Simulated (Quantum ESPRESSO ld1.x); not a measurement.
The numbers below are computed, except where a source is named.
ld1.x (Quantum ESPRESSO 7.5) input

```
 &input
    zed=103.0,
    iswitch=1,
    rel=0,
    dft='PW',
    config='[Rn] 5f14 7s2 7p1',
    prefix='ld1',
    max_out_wfc=37,
    file_charge='ld1.rho',
 /
```

Output (excerpt):

```
     Program LD1 v.7.5 starts

     --------------------------- All-electron run ----------------------------

     atomic number is103.00
     dft =PW   lsd =0 sic =0 latt =0  beta=0.20 tr2=1.0E-14
     Exchange-correlation= PW
                           (   1   4   0   0   0   0   0)
     mesh =2031 r(mesh) = 100.01008 a.u. xmin = -7.00 dx = 0.00800
     1 Ry =  13.60569312 eV

     n l     nl                  e(Ry)          e(Ha)          e(eV)
     1 0     1S 1( 2.00)     -9330.2579     -4665.1289   -126944.6251
     2 0     2S 1( 2.00)     -1655.6332      -827.8166    -22526.0369
     2 1     2P 1( 6.00)     -1608.3394      -804.1697    -21882.5717
     3 0     3S 1( 2.00)      -432.5784      -216.2892     -5885.5284
     3 1     3P 1( 6.00)      -408.7642      -204.3821     -5561.5200
     4 0     4S 1( 2.00)      -115.3027       -57.6513     -1568.7727
     4 1     4P 1( 6.00)      -103.8540       -51.9270     -1413.0053
     3 2     3D 1(10.00)      -364.1142      -182.0571     -4954.0263
     5 0     5S 1( 2.00)       -25.4506       -12.7253      -346.2730
     5 1     5P 1( 6.00)       -20.6927       -10.3464      -281.5389
     4 2     4D 1(10.00)       -82.3422       -41.1711     -1120.3232
     6 0     6S 1( 2.00)        -3.5552        -1.7776       -48.3710
     5 2     5D 1(10.00)       -12.1806        -6.0903      -165.7249
     4 3     4F 1(14.00)       -52.1520       -26.0760      -709.5636
     6 1     6P 1( 6.00)        -2.2358        -1.1179       -30.4194
     5 3     5F 1(14.00)        -1.9344        -0.9672       -26.3195
     7 0     7S 1( 2.00)        -0.3789        -0.1895        -5.1556
     7 1     7P 1( 1.00)        -0.1724        -0.0862        -2.3459

     final scf error:  7.4E-15 reached in  37 iterations

     Etot =  -67102.888559 Ry,  -33551.444280 Ha, -912981.309407 eV

     Ekin =   67086.406889 Ry,   33543.203444 Ha,  912757.064855 eV
     Encl = -159268.900474 Ry,  -79634.450237 Ha,-2166963.783879 eV
     Eh   =   26106.216719 Ry,   13053.108360 Ha,  355193.173285 eV
     Exc  =   -1026.611694 Ry,    -513.305847 Ha,  -13967.763668 eV
```

Run on one thread of a shared host, so times are rough (Intel(R) Xeon(R) Processor @ 2.60GHz): 0.43 s of CPU time, 1.6 s wall, 37 iterations on 2031 mesh points, peak memory 30 MiB.
